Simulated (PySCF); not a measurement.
Symmetry of computed structures. Theory: PBE0/pcSseg-1 in PySCF (dipole) on a GFN2-xTB geometry, gas phase. The symmetry is that of the one conformer found, every atom within 0.08 Å of its image; none is proved a minimum here.

(1) `[CH3:1][C@@H:2]([CH2:3][CH2:4][CH2:5][SiH3:6])[S@@:7]([CH3:8])=[O:9]` with C1–C2–C3–C4 55°, C2–C3–C4–C5 174°, C3–C4–C5–Si6 179°, C1–C2–S7–C8 76°: symmetry, top, dipole?

(2) Point group, rotor type and polarity of `[CH:1]#[C:2][C:3](=[CH2:4])[C:5]#[C:6][c:7]1[cH:8][cH:9][n:10][cH:11][cH:12]1`?

(3) What symmetry has `[SiH3:1][S:2][C@@H:3]1[CH2:4][C@@:5]12[CH2:6][C@@H:7]2[SH:8]` with Si1–S2–C3–C4 -80°, C6–C7–S8–H -145°?

(4) Point group, rotor type and polarity of `[CH3:1][CH2:2][S@@:3](=[O:4])[CH2:5][CH2:6][C@H:7]([CH3:8])[SiH3:9]` with C1–C2–S3–O4 59°, C2–S3–C5–C6 165°, S3–C5–C6–C7 58°, C5–C6–C7–C8 -176°?

(5) What symmetry has `[CH3:1][S:2][CH2:3][C@@H:4]([SiH3:5])[C@H:6]([CH3:7])[CH2:8][OH:9]` with C1–S2–C3–C4 68°, S2–C3–C4–Si5 45°, C3–C4–C6–C7 -78°, C4–C6–C8–O9 -63°, C6–C8–O9–H -179°?

Results:

(1) C1; near-prolate asymmetric top; symmetry number 1; this conformer is chiral (no improper operation); dipole 3.73 D.

(2) Cs; near-prolate asymmetric top; symmetry number 1; 2 operations, which sort the 19 atoms into 19 sets; dipole 2.34 D, in the ab plane, which is the mirror; A, B, C = 2725, 395.6, 345.5 MHz; heavy atoms equivalent by symmetry: none.

(3) C1; near-prolate asymmetric top; symmetry number 1; this conformer is chiral (no improper operation); dipole 2.25 D; A, B, C = 2715, 554.1, 526.4 MHz.

(4) C1; near-prolate asymmetric top; symmetry number 1; this conformer is chiral (no improper operation); dipole 3.59 D.

(5) C1; asymmetric top; symmetry number 1; this conformer is chiral (no improper operation); dipole 2.65 D.

Run times: 5 timed runs behind this (PBE0/pcSseg-1 NMR shielding; inputs of 18 to 25 atoms) needed 58 to 74 s of wall time each (median 60 s), on one thread of Arm Neoverse V1. The hosts were shared, so the times are rough.
